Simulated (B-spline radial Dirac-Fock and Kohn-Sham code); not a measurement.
# Magnetic form factor of the 5d shell of Mt⁴⁰⁺

System: the Mt⁴⁰⁺ ion, configuration [Xe] 4f14 5d1 (predicted ground configuration).

These are calculated numbers from a radial atomic solver; the model is Dirac-Fock orbitals of the configuration average with a finite nucleus. ⟨j_K⟩ is the integral of the 5d radial density with the spherical Bessel function j_K(4πsr), s = sin θ/λ.

| s (Å⁻¹) | ⟨j0⟩ | ⟨j2⟩ | ⟨j4⟩ |
| --- | --- | --- | --- |
| 0 | 1.0000 | 0.0000 | 0.0000 |
| 0.05 | 0.9940 | 0.0024 | 0.0000 |
| 0.1 | 0.9762 | 0.0095 | 0.0000 |
| 0.15 | 0.9471 | 0.0209 | 0.0001 |
| 0.2 | 0.9076 | 0.0363 | 0.0005 |
| 0.25 | 0.8589 | 0.0550 | 0.0011 |
| 0.3 | 0.8021 | 0.0761 | 0.0022 |
| 0.35 | 0.7391 | 0.0989 | 0.0040 |
| 0.4 | 0.6713 | 0.1224 | 0.0065 |
| 0.45 | 0.6006 | 0.1458 | 0.0099 |
| 0.5 | 0.5287 | 0.1682 | 0.0143 |
| 0.6 | 0.3875 | 0.2066 | 0.0262 |
| 0.7 | 0.2593 | 0.2328 | 0.0421 |
| 0.8 | 0.1523 | 0.2439 | 0.0609 |
| 0.9 | 0.0709 | 0.2395 | 0.0809 |
| 1 | 0.0159 | 0.2213 | 0.1002 |
| 1.1 | -0.0148 | 0.1925 | 0.1168 |
| 1.2 | -0.0254 | 0.1573 | 0.1289 |
| 1.4 | -0.0080 | 0.0839 | 0.1361 |
| 1.6 | 0.0276 | 0.0267 | 0.1207 |

Radial moments of the shell: ⟨r²⟩ = 0.3259, ⟨r⁴⟩ = 0.1463, ⟨r⁶⟩ = 0.08201 in powers of bohr.
